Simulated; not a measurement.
The numbers below are computed, except where a source is named.
All-electron atom: Db5+ in [Rn] 5f14.

Code: a radial shooting solver on a logarithmic mesh with Libxc functionals. Model: Dirac Kohn-Sham, BLYP, spin-unpolarised, spherical densities, finite nucleus; Fermi nuclear charge, rms radius 5.96 fm (estimated from 0.836 A^(1/3) + 0.57 fm).

Energy parts (hartree):
part                        energy
total                  -39716.1881
kinetic                 53121.8737
electron-nucleus      -106497.4602
Hartree                 14276.5697
exchange-correlation     -617.1714

Orbitals (lengths in bohr, moments of r in powers of bohr; r(90%) holds 90 % of the orbital's charge):
orbital  occ.  eigenvalue (hartree)      <r^2>  r(90%)  small-component weight
1s1/2       2             -5921.803  0.0001759  0.0208                1.75e-01
2s1/2       2             -1168.333   0.002528  0.0729                4.24e-02
2p1/2       2             -1134.554   0.001673  0.0621                4.28e-02
2p3/2       4             -856.2458   0.002824  0.0783                3.39e-02
3s1/2       2             -308.3691    0.01652   0.177                1.48e-02
3p1/2       2             -292.2670    0.01457   0.169                1.49e-02
3p3/2       4             -225.9799    0.02056   0.199                1.22e-02
3d3/2       4             -200.7138    0.01516   0.177                1.21e-02
3d5/2       6             -188.5127    0.01671   0.185                1.15e-02
4s1/2       2             -85.92934    0.07478   0.368                5.65e-03
4p1/2       2             -78.25495    0.07317   0.367                5.57e-03
4p3/2       4             -59.87196    0.09803   0.424                4.54e-03
4d3/2       4             -47.83421    0.09432   0.423                4.32e-03
4d5/2       6             -44.67683     0.1017   0.438                4.09e-03
4f5/2       6             -28.82040    0.08960   0.425                3.74e-03
4f7/2       8             -27.91872    0.09290   0.433                3.65e-03
5s1/2       2             -22.05942     0.2982   0.727                2.04e-03
5p1/2       2             -18.77361     0.3138   0.750                1.94e-03
5p3/2       4             -13.79937     0.4205   0.868                1.53e-03
5d3/2       4              -9.00232     0.4941   0.955                1.30e-03
5d5/2       6              -8.27775     0.5358   0.995                1.21e-03
5f5/2       6              -2.85800     0.9129    1.36                7.54e-04
5f7/2       8              -2.73383     0.9642    1.40                7.20e-04
6s1/2       2              -4.99456      1.364    1.56                5.29e-04
6p1/2       2              -3.93802      1.620    1.72                4.44e-04
6p3/2       4              -3.06293      2.297    2.05                3.12e-04

The highest occupied level is 5f7/2 at -74.391 eV. The electron density at the nucleus is 1.878e+07 e/bohr^3. Summed over all electrons, <r^2> = 39.73 bohr^2, which gives a Langevin (diamagnetic) susceptibility term of -31.5 x 10^-6 cm^3/mol. The density falls to 0.001 e/bohr^3 at r = 2.94 bohr.

The run behind this took 0.22 s (wall time) on one thread (processor not recorded).
